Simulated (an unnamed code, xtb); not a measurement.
One start, two levels: H9Si4 (intended: SMILES [SiH3][SiH][SiH2][SiH3]), every atom displaced at random, sigma 0.40 A.

```xyz
13

Si    -1.4098     2.3102    -1.1058
Si     0.1059    -0.2270    -1.4843
Si     1.4552    -0.0683     0.8539
Si    -0.2559    -1.6269     1.3805
H     -1.7872     2.0452    -3.2992
H     -1.1556     3.3107    -0.6734
H     -2.3996    -0.3149    -1.4932
H      1.4268     0.7407    -2.3320
H      2.9578    -0.2181    -0.0001
H      2.0252     0.8132     2.0159
H      0.3695    -2.3932     3.2733
H     -1.1978    -0.8796     1.8643
H     -0.1345    -3.4921     1.0001
```
Charge 0, spin multiplicity 2.

With GFN2-xTB (xtb) the first stationary point (very flat minimum (lowest mode 13 cm⁻¹; its symmetry is not resolved)) lies 1234.3 kJ/mol below the start; the intended bonds are there; point group C1.

Task: What does B3LYP (VWN5)/def2-TZVP, unrestricted in the unnamed code give from the same start?

Result: The same connectivity: the first stationary point (minimum) lies 1439.0 kJ/mol below the start; the intended bonds are there; point group C1.
Bond lengths (Å): Si1–Si2 2.339, Si1–H5 1.484, Si1–H6 1.487, Si1–H7 1.483, Si2–Si3 2.342, Si2–H8 1.490, Si3–Si4 2.352, Si3–H9 1.487, Si3–H10 1.490, Si4–H11 1.484, Si4–H12 1.484, Si4–H13 1.484; angles (°): Si2–Si1–H5 109.5, Si2–Si1–H6 112.5, Si2–Si1–H7 109.3, H5–Si1–H6 108.3, H5–Si1–H7 108.9, H6–Si1–H7 108.3, Si1–Si2–Si3 119.3, Si1–Si2–H8 112.1, Si3–Si2–H8 112.4, Si2–Si3–Si4 111.9, Si2–Si3–H9 108.0, Si2–Si3–H10 111.3, Si4–Si3–H9 109.2, Si4–Si3–H10 108.9 (the first ones only). GFN2-xTB: This xTB method has no spin polarisation; the multiplicity only sets the occupations.
B3LYP (VWN5): <S²> = 0.75. Bonds are judged by distance (1.2 times the sum of covalent radii, 1.32 for bridging hydrogen, 1.5 where pieces are held stiffly; atoms across a flat four-ring of two O, N, S or halogen bridges, and doubly bridged s-block atoms, are not joined).
